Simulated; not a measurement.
Reaction (substitution at a C–Si bond): `B[SiH](O)C=O` + CH₃SH → `CSC=O` + `B[SiH2]O`

Calculated with an electronic-structure code (gas phase, PBE0-D4/def2-TZVP geometries, no zero-point term in ΔE). CCSD(T)/CBS adds triple-zeta CCSD(T) − MP2 to the extrapolated MP2 energy (def2 sets, frozen cores). This one scheme is used for every species. DFT in def2-TZVPP. B3LYP here is the variant with VWN-RPA as its local correlation; programs differ in this. One conformer a species, not always the lowest.

```tsv
level	ΔE (kJ/mol)	difference from CCSD(T)/CBS
PBE-D4	-39.9	-10.1
r2SCAN-D4	-42.0	-12.2
PBE0-D4	-36.9	-7.1
B3LYP-D4	-34.8	-5.0
PBE	-40.1	-10.3
PBE0	-37.2	-7.4
B3LYP	-35.0	-5.2
SCS-MP2/def2-TZVPP	-33.3	-3.5
SCS-MP2/def2-QZVPP	-32.9	-3.1
CCSD/CBS(def2)	-25.7	4.1
CCSD(T)/CBS	-29.8	0
```

Largest T1 diagnostic among the species: 0.016.

In def2-TZVPP, CCSD(T) changes the Hartree–Fock value by −6.5 kJ/mol (the triples alone add −4.0 kJ/mol) and MP2 changes it by −14.6 kJ/mol.

CCSD(T)/CBS has its own doubt, a few kJ/mol and more with outer-core shells, so smaller differences from it don't rank the levels.

Wall-clock times of runs on species here (6 to 10 atoms): PBE-D4/def2-TZVPP single point (4 runs), 0.4 to 2.3 s each; PBE0-D4/def2-TZVP vibrational analysis (3 runs), 7.5 to 93 s each. They ran on 2 to 4 threads of various Arm Neoverse and Intel Xeon processors. The hosts were shared, and the program was a development build.
